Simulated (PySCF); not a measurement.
How methods differ on the excitation energy of Rn⁺

Rn⁺ [Xe] 4f14 5d10 6s2 6p5 (2P) → Rn⁺ [Xe] 4f14 5d10 6s1 6p6 (2S), as a difference of total energies. Computed with PySCF 2.14 in aug-cc-pVTZ-DK3 (9s8p6d3f, 84 functions), with scalar relativity by spin-free X2C-1e. Correlated levels: valence: [Xe] 4f14 5d10 frozen. The calculations carry no spin-orbit coupling.

| method | excitation energy (eV) |
| --- | --- |
| UHF | 17.161 |
| MP2 (valence) | 15.327 |
| SCS-MP2 (valence) | 15.089 |
| CCSD (valence) | 12.782 |
| CCSD(T) (valence) | 10.925 |

Q: How much does correlation contribute at CCSD(T) (valence)?

A: 10.925 − (17.161) = -6.236 eV, measured against UHF.

A first-order spin-orbit estimate (lowest level to lowest level, LS coupling) adds 1.123 eV.

The coupled-cluster amplitudes are large for the upper state (T1 above 0.03 or a double amplitude above 0.15), so a single reference is strained.
